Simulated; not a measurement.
Values are calculated unless marked as measured or tabulated.
All-electron atom: Sg12+ in [Rn] 5f8 (the NIST ground configuration).

Code: a radial shooting solver on a logarithmic mesh with Libxc functionals. Model: scalar-relativistic Kohn-Sham, PBEsol, spin-polarised, spherical densities, finite nucleus; open shells are filled with parallel spins first (spin-orbit coupling, left out, can overturn this in heavy ions); Fermi nuclear charge, rms radius 5.97 fm (estimated from 0.836 A^(1/3) + 0.57 fm).

Energy parts (eV):
total: -1099377.67
kinetic: 1392956.95
electron-nucleus: -2852998.13
Hartree: 376872.66
exchange-correlation: -16209.15

Orbitals (lengths in bohr, moments of r in powers of bohr; r(max) is where P^2 peaks; r(90%) holds 90 % of the orbital's charge):
| orbital | occ. | eigenvalue (eV) | r(max) | r(90%) | <1/r> | <r> |
|---|---|---|---|---|---|---|
| 1s down | 1 | -165880.9 | 0.006079 | 0.0205 | 163.1 | 0.01087 |
| 1s up | 1 | -165880.9 | 0.006079 | 0.0205 | 163.1 | 0.01087 |
| 2s up | 1 | -33069.11 | 0.03815 | 0.0719 | 38.54 | 0.04560 |
| 2s down | 1 | -33069.03 | 0.03815 | 0.0719 | 38.54 | 0.04560 |
| 2p up | 3 | -25833.46 | 0.03433 | 0.0734 | 29.09 | 0.04466 |
| 2p down | 3 | -25833.38 | 0.03433 | 0.0734 | 29.09 | 0.04466 |
| 3s up | 1 | -8893.078 | 0.1094 | 0.174 | 13.93 | 0.1184 |
| 3s down | 1 | -8891.585 | 0.1094 | 0.174 | 13.93 | 0.1184 |
| 3p up | 3 | -6944.694 | 0.1161 | 0.189 | 11.35 | 0.1263 |
| 3p down | 3 | -6943.068 | 0.1161 | 0.189 | 11.35 | 0.1263 |
| 3d up | 5 | -5617.086 | 0.09578 | 0.179 | 10.31 | 0.1159 |
| 3d down | 5 | -5615.763 | 0.09577 | 0.179 | 10.31 | 0.1159 |
| 4s up | 1 | -2621.882 | 0.2424 | 0.362 | 6.112 | 0.2530 |
| 4s down | 1 | -2620.886 | 0.2424 | 0.362 | 6.110 | 0.2530 |
| 4p up | 3 | -1988.992 | 0.2666 | 0.403 | 5.118 | 0.2795 |
| 4p down | 3 | -1988.129 | 0.2667 | 0.403 | 5.118 | 0.2795 |
| 4d up | 5 | -1483.120 | 0.2691 | 0.425 | 4.600 | 0.2884 |
| 4d down | 5 | -1482.141 | 0.2691 | 0.424 | 4.601 | 0.2883 |
| 4f up | 7 | -992.7482 | 0.2279 | 0.421 | 4.256 | 0.2757 |
| 4f down | 7 | -991.2750 | 0.2280 | 0.420 | 4.257 | 0.2756 |
| 5s up | 1 | -809.4823 | 0.4866 | 0.707 | 2.880 | 0.5035 |
| 5s down | 1 | -805.2904 | 0.4859 | 0.706 | 2.888 | 0.5026 |
| 5p up | 3 | -600.1840 | 0.5494 | 0.810 | 2.418 | 0.5731 |
| 5p down | 3 | -595.1201 | 0.5485 | 0.809 | 2.423 | 0.5723 |
| 5d up | 5 | -417.8540 | 0.6044 | 0.925 | 2.077 | 0.6444 |
| 5d down | 5 | -412.4479 | 0.6033 | 0.926 | 2.080 | 0.6442 |
| 6s up | 1 | -291.8357 | 0.9537 | 1.38 | 1.378 | 0.9907 |
| 6s down | 1 | -288.0919 | 0.9570 | 1.39 | 1.366 | 0.9967 |
| 5f up | 7 | -245.7759 | 0.6746 | 1.13 | 1.692 | 0.7608 |
| 5f down | 1 | -240.5690 | 0.6740 | 1.14 | 1.686 | 0.7646 |
| 6p up | 3 | -227.4026 | 1.110 | 1.61 | 1.147 | 1.157 |
| 6p down | 3 | -224.8202 | 1.116 | 1.62 | 1.136 | 1.166 |

The highest occupied level is 6p down at -224.82 eV. The spin density at the nucleus is -43.9 e/bohr^3 (1s 0.1, 2s -14.0, 3s -77.0, 4s 63.5, 5s -197.9, 6s 181.3). Summed over all electrons, <r^2> = 27.13 bohr^2, which gives a Langevin (diamagnetic) susceptibility term of -21.5 x 10^-6 cm^3/mol. The density falls to 0.001 e/bohr^3 at r = 2.40 bohr. The electron density at the nucleus is 2.338e+07 e/bohr^3 (large components only). For comparison, the ionisation energy in NIST's Atomic Spectra Database is 251 eV (theoretical). In exact Kohn-Sham theory the highest level is minus the ionisation energy, but local and semilocal functionals leave it too shallow, through self-interaction and a potential that decays too fast; potentials with the right tail come closer.

Cost: the calculation behind this took 0.45 s on one thread (processor not recorded).
